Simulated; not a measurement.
Two isomers of CH3FGeOS: A = `F[C]1(S)[O][GeH2]1`, B = `[OH][Ge]1([F])[CH2][S]1`.

Program: an electronic-structure code. Geometries: PBE0-D4/def2-TZVP. ΔE: electronic, gas phase. CCSD(T)/CBS adds triple-zeta CCSD(T) − MP2 to the extrapolated MP2 energy (def2 sets, frozen cores). DFT in def2-TZVPP. B3LYP here is the variant with VWN-RPA as its local correlation; programs differ in this. For Ge outer-core shells are correlated without core-valence functions, which leaves a few kJ/mol of doubt a bond. Scalar relativity is left out up to krypton. One conformer a species, not always the lowest.

**Question.** Which is lower in electronic energy at CCSD(T)/CBS, and by how much? (An estimate is asked.)

**Answer.** The program gave: B, by 68.0 kcal/mol.

**Question.** Give E(B) − E(A) in kcal/mol with MP2/def2-TZVPP, CCSD(T)/def2-TZVPP, B3LYP, PBE-D4, HF/def2-TZVPP, B3LYP-D4, B2PLYP. (An estimate is asked.)

**Answer.** The calculation gave: MP2/def2-TZVPP -71.6, CCSD(T)/def2-TZVPP -67.9, B3LYP -62.7, PBE-D4 -58.7, HF/def2-TZVPP -73.7, B3LYP-D4 -62.7, B2PLYP -66.3. None reverses the order clearly.

Largest T1 diagnostic: 0.015.

In def2-TZVPP, CCSD(T) changes the Hartree–Fock value by +5.7 kcal/mol (the triples alone add +1.4 kcal/mol) and MP2 changes it by +2.0 kcal/mol. From PBE to PBE0 (25 % exact exchange), in def2-TZVPP and without D4, E(B) − E(A) moves by −5.0 kcal/mol.

Wall-clock times of runs on species here (8 atoms): PBE-D4/def2-TZVPP single point (2 runs), 2.2 to 2.7 s each; PBE0-D4/def2-TZVPP single point (2 runs), 3 s each; B3LYP-D4/def2-TZVPP single point (2 runs), 4.4 to 4.9 s each; PBE0-D4/def2-TZVP relaxation (2 runs), 32 to 41 s each; CCSD(T)/def2-TZVPP single point (2 runs), 2.4 to 2.6 min each. They ran on 4 threads of Arm Neoverse V1. The hosts were shared, and the program was a development build.
